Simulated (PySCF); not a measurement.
PySCF job for C4H6OSe, SMILES C=C=COC[SeH], r2SCAN/def2-TZVP. Geometry optimised at B3LYP-D3(BJ)/def2-SVP. This is a generated structure with no PubChem entry under its InChIKey; it may be hypothetical. One conformer was computed; it need not be the lowest.

```python
import numpy as np
from pyscf import gto, scf, dft, lo
from pyscf.data import radii
from pyscf.prop.polarizability import rks as pol

mol = gto.M(
    atom='''
    C     3.96091703    0.29370672   -0.18534313
    C     2.72017466   -0.09861343   -0.32416104
    C     1.48581407   -0.52994113   -0.45142813
    O     0.53930445    0.13014747   -1.19074279
    C    -0.77488091   -0.30449475   -1.04850002
    Se   -1.61922687    0.08769935    0.71351331
    H     4.74105453    0.00647467   -0.90209221
    H     4.27300237    0.93091310    0.65203808
    H     1.16209177   -1.46444431    0.02496378
    H    -0.87102141   -1.40004121   -1.15103775
    H    -1.36155852    0.18967410   -1.83078755
    H    -1.55644018    1.55052118    0.52999914
    ''',
    basis='def2-TZVP',
    charge=0,
    spin=0,
    max_memory=1600,
    verbose=4,
)
mf = dft.RKS(mol, xc='r2scan').density_fit(auxbasis='def2-universal-jkfit')
mf.grids.level = 4
mf.conv_tol = 1e-10
mf.max_cycle = 100
mf.kernel()
mf.analyze()

# [left out here: the lines that compute and print the populations, bond orders and multipoles]
```

Output:

```
PySCF version 2.14.0

[INPUT] verbose = 4
[INPUT] num. atoms = 12
[INPUT] num. electrons = 72
[INPUT] charge = 0
[INPUT] spin (= nelec alpha-beta = 2S) = 0
[INPUT] symmetry False subgroup None
[INPUT] Mole.unit = angstrom
[INPUT] Symbol           X                Y                Z      unit          X                Y                Z       unit  Magmom
[INPUT]  1 C      3.960917030000   0.293706720000  -0.185343130000 AA    7.485048388826   0.555025261744  -0.350247754770 Bohr   0.0
[INPUT]  2 C      2.720174660000  -0.098613430000  -0.324161040000 AA    5.140385118382  -0.186352374904  -0.612575585854 Bohr   0.0
[INPUT]  3 C      1.485814070000  -0.529941130000  -0.451428130000 AA    2.807781664325  -1.001443597843  -0.853075530625 Bohr   0.0
[INPUT]  4 O      0.539304450000   0.130147470000  -1.190742790000 AA    1.019137708259   0.245943074105  -2.250177757900 Bohr   0.0
[INPUT]  5 C     -0.774880910000  -0.304494750000  -1.048500020000 AA   -1.464312699054  -0.575411683868  -1.981377879401 Bohr   0.0
[INPUT]  6 Se    -1.619226870000   0.087699350000   0.713513310000 AA   -3.059895317837   0.165727752802   1.348344742132 Bohr   0.0
[INPUT]  7 H      4.741054530000   0.006474670000  -0.902092210000 AA    8.959294603329   0.012235353047  -1.704707216004 Bohr   0.0
[INPUT]  8 H      4.273002370000   0.930913100000   0.652038080000 AA    8.074804208917   1.759170804770   1.232173393987 Bohr   0.0
[INPUT]  9 H      1.162091770000  -1.464444310000   0.024963780000 AA    2.196035176911  -2.767398670578   0.047174707234 Bohr   0.0
[INPUT] 10 H     -0.871021410000  -1.400041210000  -1.151037750000 AA   -1.645991913532  -2.645694450005  -2.175146106536 Bohr   0.0
[INPUT] 11 H     -1.361558520000   0.189674100000  -1.830787550000 AA   -2.572972705368   0.358432101923  -3.459687061763 Bohr   0.0
[INPUT] 12 H     -1.556440180000   1.550521180000   0.529999140000 AA   -2.941245669469   2.930060380537   1.001553220855 Bohr   0.0

nuclear repulsion = 369.759287119451
number of shells = 95
number of NR pGTOs = 381
number of NR cGTOs = 239
basis = def2-TZVP
ecp = {}


******** <class 'pyscf.df.df_jk.DFRKS'> ********
method = DFRKS
initial guess = minao
damping factor = 0
level_shift factor = 0
DIIS = <class 'pyscf.scf.diis.CDIIS'>
diis_start_cycle = 1
diis_space = 8
diis_damp = 0
SCF conv_tol = 1e-10
SCF conv_tol_grad = None
SCF max_cycles = 100
direct_scf = False
XC library pyscf.dft.libxc version 7.1.2
    S. Lehtola, C. Steigemann, M. J. T. Oliveira, and M. A. L. Marques,  SoftwareX 7, 1–5 (2018)
XC functionals = r2scan
    J. W. Furness, A. D. Kaplan, J. Ning, J. P. Perdew, and J. Sun,  J. Phys. Chem. Lett. 11, 8208–8215 (2020)
    J. W. Furness, A. D. Kaplan, J. Ning, J. P. Perdew, and J. Sun,  J. Phys. Chem. Lett. 11, 9248–9248 (2020)
    J. W. Furness, A. D. Kaplan, J. Ning, J. P. Perdew, and J. Sun,  J. Phys. Chem. Lett. 11, 8208–8215 (2020)
    J. W. Furness, A. D. Kaplan, J. Ning, J. P. Perdew, and J. Sun,  J. Phys. Chem. Lett. 11, 9248–9248 (2020)
radial grids:
    Treutler-Ahlrichs [JCP 102, 346 (1995); DOI:10.1063/1.469408] (M4) radial grids

becke partition: Becke, JCP 88, 2547 (1988); DOI:10.1063/1.454033
pruning grids: <function nwchem_prune>
grids dens level: 4
symmetrized grids: False
atomic radii adjust function: <function treutler_atomic_radii_adjust>
small_rho_cutoff = 0
Set gradient conv threshold to 1e-05
Initial guess from minao.
tot grids = 267128
init E= -2632.3379814125
  HOMO = -0.266466642236292  LUMO = -0.106110986145831  gap/eV = 4.36350
cycle= 1 E= -2632.59725655253  delta_E= -0.259  |g|= 0.629  |ddm|= 2.99
  HOMO = -0.128523570778775  LUMO = -0.0198027987431441  gap/eV = 2.95844
cycle= 2 E= -2632.46564844954  delta_E= 0.132  |g|= 1.02  |ddm|= 2.05
  HOMO = -0.202243865007172  LUMO = -0.037795165687893  gap/eV = 4.47488
cycle= 3 E= -2632.65784631736  delta_E= -0.192  |g|= 0.205  |ddm|= 1.72
  HOMO = -0.209599630191637  LUMO = -0.0467082104138979  gap/eV = 4.43250
cycle= 4 E= -2632.66539740742  delta_E= -0.00755  |g|= 0.0737  |ddm|= 0.276
  HOMO = -0.210498194851288  LUMO = -0.0412832499823715  gap/eV = 4.60457
cycle= 5 E= -2632.66658395732  delta_E= -0.00119  |g|= 0.0359  |ddm|= 0.0975
  HOMO = -0.207993900431169  LUMO = -0.0407580776050337  gap/eV = 4.55072
cycle= 6 E= -2632.66693349852  delta_E= -0.00035  |g|= 0.00991  |ddm|= 0.0367
  HOMO = -0.208905835072386  LUMO = -0.0415236529357034  gap/eV = 4.55470
cycle= 7 E= -2632.66695783143  delta_E= -2.43e-05  |g|= 0.00115  |ddm|= 0.00912
  HOMO = -0.208958905486547  LUMO = -0.0415688703356524  gap/eV = 4.55491
cycle= 8 E= -2632.6669580088  delta_E= -1.77e-07  |g|= 0.000733  |ddm|= 0.0017
  HOMO = -0.208965061837061  LUMO = -0.041558195229838  gap/eV = 4.55537
cycle= 9 E= -2632.6669581375  delta_E= -1.29e-07  |g|= 0.000193  |ddm|= 0.000714
  HOMO = -0.20896055892506  LUMO = -0.0415595377169922  gap/eV = 4.55521
cycle= 10 E= -2632.66695814673  delta_E= -9.23e-09  |g|= 8.62e-05  |ddm|= 0.00024
[...]
pop of  2 C 3dz^2         0.00271
pop of  2 C 3dxz          0.00192
pop of  2 C 3dx2-y2       0.00172
pop of  2 C 4dxy          0.00018
pop of  2 C 4dyz          0.00024
pop of  2 C 4dz^2         0.00011
pop of  2 C 4dxz          0.00022
pop of  2 C 4dx2-y2       0.00039
pop of  2 C 4f-3          0.00059
pop of  2 C 4f-2          0.00046
pop of  2 C 4f-1          0.00023
pop of  2 C 4f+0          0.00048
pop of  2 C 4f+1          0.00048
pop of  2 C 4f+2          0.00051
pop of  2 C 4f+3          0.00047
pop of  3 O 1s            1.99995
pop of  3 O 2s            1.60321
pop of  3 O 3s            0.00486
pop of  3 O 4s            0.00061
pop of  3 O 5s            0.00005
pop of  3 O 2px           1.25518
pop of  3 O 2py           1.72737
pop of  3 O 2pz           1.68909
pop of  3 O 3px           0.00583
pop of  3 O 3py           0.00415
pop of  3 O 3pz           0.00365
pop of  3 O 4px           0.00015
pop of  3 O 4py           0.00045
pop of  3 O 4pz           0.00043
pop of  3 O 3dxy          0.00220
pop of  3 O 3dyz          0.00273
pop of  3 O 3dz^2         0.00184
pop of  3 O 3dxz          0.00162
pop of  3 O 3dx2-y2       0.00149
pop of  3 O 4dxy          0.00013
pop of  3 O 4dyz          0.00024
pop of  3 O 4dz^2         0.00011
pop of  3 O 4dxz          0.00009
pop of  3 O 4dx2-y2       0.00012
pop of  3 O 4f-3          0.00027
pop of  3 O 4f-2          0.00010
pop of  3 O 4f-1          0.00005
pop of  3 O 4f+0          0.00012
pop of  3 O 4f+1          0.00018
pop of  3 O 4f+2          0.00013
pop of  3 O 4f+3          0.00014
pop of  4 C 1s            1.99992
pop of  4 C 2s            1.05682
pop of  4 C 3s            0.00368
pop of  4 C 4s            0.00177
pop of  4 C 5s            0.00015
pop of  4 C 2px           0.82951
pop of  4 C 2py           1.11086
pop of  4 C 2pz           1.04135
pop of  4 C 3px           0.00608
pop of  4 C 3py           0.00378
pop of  4 C 3pz           0.00291
pop of  4 C 4px           0.00081
pop of  4 C 4py           0.00071
pop of  4 C 4pz           0.00081
pop of  4 C 3dxy          0.00266
pop of  4 C 3dyz          0.00078
pop of  4 C 3dz^2         0.00277
pop of  4 C 3dxz          0.00390
pop of  4 C 3dx2-y2       0.00287
pop of  4 C 4dxy          0.00024
pop of  4 C 4dyz          0.00022
pop of  4 C 4dz^2         0.00023
pop of  4 C 4dxz          0.00036
pop of  4 C 4dx2-y2       0.00017
pop of  4 C 4f-3          0.00067
pop of  4 C 4f-2          0.00007
pop of  4 C 4f-1          0.00041
pop of  4 C 4f+0          0.00017
pop of  4 C 4f+1          0.00067
pop of  4 C 4f+2          0.00009
pop of  4 C 4f+3          0.00026
pop of  5 Se 1s           1.99997
pop of  5 Se 2s           1.99962
pop of  5 Se 3s           1.99884
pop of  5 Se 4s           1.77950
pop of  5 Se 5s           0.00290
pop of  5 Se 6s           0.00150
pop of  5 Se 2px          1.99998
pop of  5 Se 2py          1.99998
pop of  5 Se 2pz          1.99998
pop of  5 Se 3px          1.99985
pop of  5 Se 3py          1.99981
pop of  5 Se 3pz          1.99982
pop of  5 Se 4px          1.81056
pop of  5 Se 4py          1.12739
pop of  5 Se 4pz          1.32394
pop of  5 Se 5px          0.00210
pop of  5 Se 5py          0.00965
pop of  5 Se 5pz          0.00381
pop of  5 Se 6px          0.00033
pop of  5 Se 6py          0.00042
pop of  5 Se 6pz          0.00048
pop of  5 Se 3dxy         1.99979
pop of  5 Se 3dyz         1.99977
pop of  5 Se 3dz^2        1.99976
pop of  5 Se 3dxz         1.99979
pop of  5 Se 3dx2-y2      1.99973
pop of  5 Se 4dxy         0.00112
pop of  5 Se 4dyz         0.00201
pop of  5 Se 4dz^2        0.00395
pop of  5 Se 4dxz         0.00374
pop of  5 Se 4dx2-y2      0.00512
pop of  5 Se 5dxy         0.00014
pop of  5 Se 5dyz         0.00024
pop of  5 Se 5dz^2        0.00046
pop of  5 Se 5dxz         0.00040
pop of  5 Se 5dx2-y2      0.00038
pop of  5 Se 6dxy         0.00003
pop of  5 Se 6dyz         0.00003
pop of  5 Se 6dz^2        0.00005
pop of  5 Se 6dxz         0.00005
pop of  5 Se 6dx2-y2      0.00005
pop of  5 Se 4f-3         0.00052
pop of  5 Se 4f-2         0.00007
pop of  5 Se 4f-1         0.00024
pop of  5 Se 4f+0         0.00010
pop of  5 Se 4f+1         0.00034
pop of  5 Se 4f+2         0.00021
pop of  5 Se 4f+3         0.00024
pop of  6 H 1s            0.84934
pop of  6 H 2s            0.00579
pop of  6 H 3s            0.00266
pop of  6 H 2px           0.00040
pop of  6 H 2py           0.00028
pop of  6 H 2pz           0.00045
pop of  7 H 1s            0.84825
pop of  7 H 2s            0.00582
pop of  7 H 3s            0.00267
pop of  7 H 2px           0.00012
pop of  7 H 2py           0.00045
pop of  7 H 2pz           0.00055
pop of  8 H 1s            0.86452
pop of  8 H 2s            0.00552
pop of  8 H 3s            0.00285
pop of  8 H 2px           0.00032
pop of  8 H 2py           0.00074
pop of  8 H 2pz           0.00057
pop of  9 H 1s            0.87846
pop of  9 H 2s            0.00500
pop of  9 H 3s            0.00274
pop of  9 H 2px           0.00023
pop of  9 H 2py           0.00090
pop of  9 H 2pz           0.00017
pop of  10 H 1s           0.84630
pop of  10 H 2s           0.00617
pop of  10 H 3s           0.00302
pop of  10 H 2px          0.00046
pop of  10 H 2py          0.00030
pop of  10 H 2pz          0.00049
pop of  11 H 1s           0.91658
pop of  11 H 2s           0.00758
pop of  11 H 3s           0.00066
pop of  11 H 2px          0.00092
pop of  11 H 2py          0.00336
pop of  11 H 2pz          0.00054
 [note: PySCF takes these on meta-Lowdin orbitals]
 ** Mulliken atomic charges  **
charge of    0C =     -0.26588
charge of    1C =     -0.03387
charge of    2C =      0.02591
charge of    3O =     -0.30653
charge of    4C =     -0.07569
charge of    5Se =     -0.07877
charge of    6H =      0.14108
charge of    7H =      0.14214
charge of    8H =      0.12549
charge of    9H =      0.11250
charge of   10H =      0.14326
charge of   11H =      0.07036
Dipole moment(X, Y, Z, Debye):  0.22366, -0.42429, -0.62238
Mulliken charges [-2.845e-01  1.030e-02 -2.000e-04 -2.272e-01 -8.280e-02 -1.762e-01
  1.348e-01  1.366e-01  1.146e-01  1.118e-01  1.487e-01  1.142e-01] spin [0. 0. 0. 0. 0. 0. 0. 0. 0. 0. 0. 0.]
lowdin charges [-0.1891 -0.1097 -0.28    0.2385 -0.521   0.1635  0.1361  0.1368  0.1427
  0.1162  0.1242  0.0418] spin [0. 0. 0. 0. 0. 0. 0. 0. 0. 0. 0. 0.]
meta_lowdin charges [-0.2659 -0.0339  0.0259 -0.3065 -0.0757 -0.0788  0.1411  0.1421  0.1255
  0.1125  0.1433  0.0704] spin [0. 0. 0. 0. 0. 0. 0. 0. 0. 0. 0. 0.]
IAO charges [-0.3263 -0.0278 -0.0023 -0.3134 -0.1533 -0.0481  0.1699  0.171   0.1522
  0.1412  0.1762  0.0606] spin [0. 0. 0. 0. 0. 0. 0. 0. 0. 0. 0. 0.]
bond order C1-C2: Mayer 1.965, Wiberg (Lowdin) 2.198
bond order C1-C3: Mayer 0.010, Wiberg (Lowdin) 0.344
bond order C2-C3: Mayer 1.931, Wiberg (Lowdin) 2.027
bond order C2-O4: Mayer -0.046, Wiberg (Lowdin) 0.193
bond order C3-O4: Mayer 1.056, Wiberg (Lowdin) 1.528
bond order C3-C5: Mayer 0.018, Wiberg (Lowdin) 0.217
bond order O4-C5: Mayer 0.987, Wiberg (Lowdin) 1.537
bond order O4-Se6: Mayer 0.030, Wiberg (Lowdin) 0.125
bond order C5-Se6: Mayer 1.038, Wiberg (Lowdin) 1.456
bond order C1-H7: Mayer 0.922, Wiberg (Lowdin) 0.869
bond order C2-H7: Mayer 0.004, Wiberg (Lowdin) 0.128
bond order C1-H8: Mayer 0.936, Wiberg (Lowdin) 0.869
bond order C2-H8: Mayer -0.008, Wiberg (Lowdin) 0.128
bond order C2-H9: Mayer 0.044, Wiberg (Lowdin) 0.124
bond order C3-H9: Mayer 0.888, Wiberg (Lowdin) 0.822
bond order C5-H10: Mayer 0.949, Wiberg (Lowdin) 0.894
bond order C5-H11: Mayer 0.955, Wiberg (Lowdin) 0.901
bond order Se6-H12: Mayer 0.972, Wiberg (Lowdin) 1.037
dipole / D [ 0.2237 -0.4243 -0.6224] traceless quadrupole (Buckingham) / D A [[ 1.4643 -0.148   3.6381]
 [-0.148   1.9906  2.5809]
 [ 3.6381  2.5809 -3.4549]]
ESP charges [-0.523   0.1618 -0.3762  0.0039 -0.2694 -0.2294  0.2216  0.2213  0.2528
  0.2141  0.1528  0.1696]
Isotropic polarizability 87.229079071
Polarizability anisotropy 65.4958773254
 [note: both in bohr^3; PySCF takes this anisotropy from the diagonal elements only, so it depends on the axes; the off-diagonal elements (xy 7.71, xz -6.18, yz 4.31) make the rotation-invariant anisotropy larger]
```

The run converged.

Cost: around 6 core-minutes (rough).
